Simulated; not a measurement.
Reactions of `CC[SiH](Cl)Cl`.

Computed with an electronic-structure code on PBE0-D4/def2-TZVP structures; ΔE is electronic, products minus reactants. CBS: MP2 limit from def2 TZ/QZ plus the TZ coupled-cluster correction, frozen cores. This one scheme is used for every species. DFT in def2-TZVPP. For Br, Ge outer-core shells are correlated without core-valence functions, which leaves a few kJ/mol of doubt a bond. Scalar relativity is left out up to krypton. Each species was taken in one conformer, which may not be the lowest.

```csv
reaction,CCSD(T)/CBS(def2) (kJ/mol)
`CC[SiH](Cl)Cl` + `O[SiH2]S` → `O[SiH2]S[SiH](Cl)Cl` + `CC`,-65
`CC[SiH](Cl)Cl` + `NCF` → `CCNCF` + `Cl[SiH2]Cl`,73
`CC[SiH](Cl)Cl` + `O[SiH2][SiH2]F` → `F[SiH2][SiH](Cl)Cl` + `CC[SiH2]O`,?
`CC[SiH](Cl)Cl` + H₂ → `Cl[SiH2]Cl` + `CC`,?
`CC[SiH](Cl)Cl` + `N[SiH](F)F` → `F[SiH](F)N[SiH](Cl)Cl` + `CC`,-64
`CC[SiH](Cl)Cl` + `BC[SiH3]` → `BC[SiH2]CC` + `Cl[SiH2]Cl`,14
`CC[SiH](Cl)Cl` + `OC(F)(F)F` → `FC(F)(F)O[SiH](Cl)Cl` + `CC`,-85
`CC[SiH](Cl)Cl` + `COB(O)Br` → `COB(Br)OC` + `C[SiH](Cl)Cl`,43
`CC[SiH](Cl)Cl` + `[OH][GeH3]` → `Cl[SiH](Cl)[O][GeH3]` + `CC`,-128
`CC[SiH](Cl)Cl` + `N[SiH3]` → `[SiH3]N[SiH](Cl)Cl` + `CC`,?
```

Question: Fill in the missing values. (Best estimate.)

Answer: Computed: `CC[SiH](Cl)Cl` + `O[SiH2][SiH2]F` → `F[SiH2][SiH](Cl)Cl` + `CC[SiH2]O`: +7.3 kJ/mol; `CC[SiH](Cl)Cl` + H₂ → `Cl[SiH2]Cl` + `CC`: -11.2 kJ/mol; `CC[SiH](Cl)Cl` + `N[SiH3]` → `[SiH3]N[SiH](Cl)Cl` + `CC`: -72.9 kJ/mol.

Largest T1 diagnostic: 0.012, for `O[SiH2][SiH2]F`.

Wall-clock times of runs on species here (2 to 16 atoms): PBE0-D4/def2-TZVPP single point (24 runs), 0.05 to 13 s each on 2 to 4 threads, plus one NVIDIA H100 GPU for 4 of the runs; PBE0-D4/def2-TZVP vibrational analysis (18 runs), 0.15 s to 2.9 min each on 2 to 4 threads, plus one NVIDIA H100 GPU for one of the runs. They ran on various AMD EPYC, Arm Neoverse and Intel Xeon processors (where recorded). Some hosts and some GPUs were shared with other jobs. The program was a development build.
